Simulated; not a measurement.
`NC(F)[SeH]` + `N[SiH2]C=O` → `N[SiH2]C(=O)[SeH]` + `NCF`  (formal exchange of groups at the Se–C bond)

Program: an electronic-structure code. Geometries: PBE0-D4/def2-TZVP. ΔE: electronic, gas phase. CBS: MP2 limit from def2 TZ/QZ plus the TZ coupled-cluster correction, frozen cores. Functionals use def2-TZVPP. B3LYP here is the variant with VWN-RPA as its local correlation; programs differ in this. For Se outer-core shells are correlated without core-valence functions, which leaves a few kJ/mol of doubt a bond. Scalar relativity is left out up to krypton. One conformer a species, not always the lowest.

```
             level  ΔE (kJ/mol)
          B3LYP-D4        -83.7
           ωB97M-V        -73.1
             B3LYP        -81.9
SCS-MP2/def2-TZVPP        -78.2
```

Q: What does CCSD(T)/CBS give? (Estimate.)

A: The calculation gave: -77.4 kJ/mol. The listed levels differ from it by -6.3, 4.3, -4.5, -0.8 kJ/mol.

Largest T1 diagnostic among the species: 0.014.

In def2-TZVPP, CCSD(T) changes the Hartree–Fock value by −11.1 kJ/mol (the triples alone add −4.5 kJ/mol) and MP2 changes it by −15.8 kJ/mol. From PBE to PBE0 (25 % exact exchange), in def2-TZVPP and without D4, ΔE moves by +7.2 kJ/mol.

CCSD(T)/CBS has its own doubt, a few kJ/mol and more with outer-core shells, so smaller differences from it don't rank the levels.

Wall times of runs on species here (7 to 10 atoms): PBE0-D4/def2-TZVPP single point (4 runs), 1.1 to 2.8 s each on 2 to 4 threads; PBE0-D4/def2-TZVP vibrational analysis (3 runs), 32 s to 1.9 min each on 2 threads. They ran on various Arm Neoverse and Intel Xeon processors. The hosts were shared with other jobs. The program was a development build.
